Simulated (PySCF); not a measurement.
H₇N₂, charge +1, multiplicity 1. Atoms are numbered in the order given.

```xyz
9

N      0.0000     0.0000    -1.3017
H      0.8489    -0.4192    -1.6748
H     -0.0614     0.9448    -1.6748
H     -0.7875    -0.5256    -1.6748
H      0.0000     0.0000     0.0000
N      0.0000     0.0000     1.3017
H      0.8489     0.4192     1.6748
H     -0.7875     0.5256     1.6748
H     -0.0614    -0.9448     1.6748
```
Charge +1, spin multiplicity 1.

The structure is a stationary point at PBE0-D3(BJ)/def2-TZVP. The geometry has at least one imaginary mode, so it is a saddle point at that level.

The numbers are results of PBE/def2-TZVPD (PySCF), not measurements.

Mulliken values depend strongly on the basis, most of all with diffuse functions as here. ESP charges are fitted to the potential on shells at 1.4 to 2.0 van der Waals radii. Atomic charges (e):

```
atom    IAO  ESP fit  meta-Löwdin  Mulliken
----  -----  -------  -----------  --------
N1    -0.58    -1.12        -0.47     -0.65
H2     0.32     0.43         0.28      0.32
H3     0.32     0.43         0.28      0.32
H4     0.32     0.43         0.28      0.32
H5     0.26     0.64         0.25      0.38
N6    -0.58    -1.12        -0.47     -0.65
H7     0.32     0.43         0.28      0.32
H8     0.32     0.43         0.28      0.32
H9     0.32     0.43         0.28      0.32
```
